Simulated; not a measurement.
Values are calculated unless marked as measured or tabulated.
Isoelectronic series with 87 electrons, all held in the configuration [Rn] 7s1, which need not be the ground one along the series. Code: a radial shooting solver on a logarithmic mesh with Libxc functionals. Model: scalar-relativistic Kohn-Sham, r2SCAN, spin-polarised, spherical densities, finite nucleus; open shells are filled with parallel spins first (spin-orbit coupling, left out, can overturn this in heavy ions); meta-GGA in the generalised Kohn-Sham scheme; Fermi nuclear charge, rms radius of each element as measured or else 0.836 A^(1/3) + 0.57 fm. Total energies (hartree) and mean radii <r> (bohr):

ion,E (hartree),7s up,6p down,6p up
Fr,-24251.3150,5.494,2.245,2.266
Am8+,-30353.5758,2.335,1.442,1.449
Lr16+,-37405.2101,1.671,1.114,1.119
Rg24+,-45542.6771,1.317,0.9180,0.9213

Cost: 4 timed runs behind this took 0.29 to 0.34 s of wall time each, on one thread (processor not recorded).
